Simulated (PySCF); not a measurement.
Al(AsH2)(H)2 (AlAsH4), SMILES [AlH2][AsH2]. Atoms are numbered in the order given.

```xyz
6

Al    -1.6696     0.0085     0.0000
As     0.7568    -0.0614     0.0000
H      0.8210     0.9798     1.1084
H      0.8210     0.9798    -1.1084
H     -2.4561    -0.0223    -1.3776
H     -2.4561    -0.0223     1.3776
```
Charge 0, spin multiplicity 1.

The structure is a stationary point at PBE0-D3(BJ)/def2-TZVP.

Computed with PySCF with B3LYP/def2-TZVPD.

Atomic charges (e):

```csv
atom,IAO,meta-Löwdin
Al1,…,0.45
As2,…,-0.18
H3,…,0.00
H4,…,0.00
H5,…,-0.14
H6,…,-0.14
```

**Question.** What belongs in the gaps? (The exact figures need the calculation; the answer reports its results.)

**Answer.** 
- Al1, IAO: 0.59
- As2, IAO: -0.14
- H3, IAO: -0.02
- H4, IAO: -0.02
- H5, IAO: -0.21
- H6, IAO: -0.21
